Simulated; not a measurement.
Reactions of `CCCCCCCC#N`.

Program: an electronic-structure code. Geometries: PBE0-D4/def2-TZVP. ΔE: electronic, gas phase. CCSD(T)/CBS is the MP2 limit (def2-TZVPP, def2-QZVPP) plus CCSD(T) − MP2 in def2-TZVPP, frozen cores. This one scheme is used for every species. DFT in def2-TZVPP. One conformer a species, not always the lowest.

```csv
reaction,CCSD(T)/CBS(def2) (kJ/mol)
`CCCCCCCC#N` + `CCCC` → `CCCCCCCCCC#N` + ethane,19
`CCCCCCCC#N` + ethane → `CCCCCC` + `CCCC#N`,4
`CCCCCCCC#N` + HCl → `CCCCl` + `CCCCC#N`,?
`CCCCCCCC#N` + H₂ → `CCCCCCC` + `C#N`,?
`CCCCCCCC#N` + propane → `CCCCCCCCCC#N` + CH₄,9
`CCCCCCCC#N` + ethylene → `C=CCCCCCC` + acetonitrile,-8
`CCCCCCCC#N` + silanol → `N#CO[SiH3]` + `CCCCCCC`,82
`CCCCCCCC#N` + H₂ → `CCC#N` + `CCCCC`,?
`CCCCCCCC#N` + H₂ → `CCCCCC` + acetonitrile,-55
`CCCCCCCC#N` + H₂ → `CCCC#N` + `CCCC`,-59
```

Q: Fill in the missing values. (An estimate is asked.)

A: Computed: `CCCCCCCC#N` + HCl → `CCCCl` + `CCCCC#N`: +14.7 kJ/mol; `CCCCCCCC#N` + H₂ → `CCCCCCC` + `C#N`: -23.7 kJ/mol; `CCCCCCCC#N` + H₂ → `CCC#N` + `CCCCC`: -55.6 kJ/mol.

Largest T1 diagnostic: 0.014, for `C#N`.

Wall-clock times of runs on species here: PBE0-D4/def2-TZVP vibrational analysis (15 runs), 0.15 s to 3.3 min each. They ran on 2 to 4 threads of various AMD EPYC, Arm Neoverse and Intel Xeon processors (where recorded), plus one NVIDIA H100 GPU for one of the runs. Some shared hosts and GPUs; development build.
